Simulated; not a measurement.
Reaction (homolysis of the Cl–Si bond): `C=C[Si](F)(Cl)Cl` → Cl• + `C=C[Si](F)Cl`•

Isolated molecules relaxed with PBE0-D4/def2-TZVP; ΔE leaves out vibrations. CCSD(T)/CBS adds triple-zeta CCSD(T) − MP2 to the extrapolated MP2 energy (def2 sets, frozen cores). This one scheme is used for every species, atoms too. DFT in def2-TZVPP. B3LYP here is the variant with VWN-RPA as its local correlation; programs differ in this. Open shells (•) are unrestricted, without spin–orbit coupling. Spin–orbit coupling would lower the free atoms: a little for Cl. Each species was taken in one conformer, which may not be the lowest.

CCSD(T)/CBS gives +491.8 kJ/mol.

Task: Another level gave +469.4 kJ/mol. Which?
A. r2SCAN0/def2-TZVPP
B. r2SCAN-D4/def2-TZVPP
C. B3LYP-D4/def2-TZVPP
D. BLYP/def2-TZVPP

Result: A. r2SCAN0 469.4, B3LYP-D4 464.7, BLYP 439.6, r2SCAN-D4 475.0 kJ/mol.

Largest T1 diagnostic among the species: 0.022.

At CCSD(T), def2-SVP lies −41.1 kJ/mol from the extrapolated value and def2-TZVPP −16.3 kJ/mol: correlation converges slowly with the basis, and small sets miss more of it in the bonded molecule than in its fragments. The D4 term adds +12.2 kJ/mol with B3LYP and +6.6 kJ/mol with PBE0; it sums over pairs of atoms, weighted by their polarisabilities, and B3LYP, whose exchange is more repulsive, gets the larger term.

CCSD(T)/CBS has its own doubt, a few kJ/mol and more with outer-core shells, so smaller differences from it don't rank the levels.

Wall-clock times of runs on species here (8 to 9 atoms): PBE0-D4/def2-TZVPP single point (2 runs), 2.9 to 4.4 s each; r2SCAN-D4/def2-TZVPP single point (2 runs), 3.7 to 6.5 s each; PBE0-D4/def2-TZVP relaxation (2 runs), 25 to 40 s each; CCSD(T)/def2-TZVPP single point (2 runs), 57 s to 3.7 min each. They ran on 4 threads of Intel Xeon 6975P-C or Intel Xeon Platinum 8488C. The hosts were shared, so the times are rough. The program was a development build.
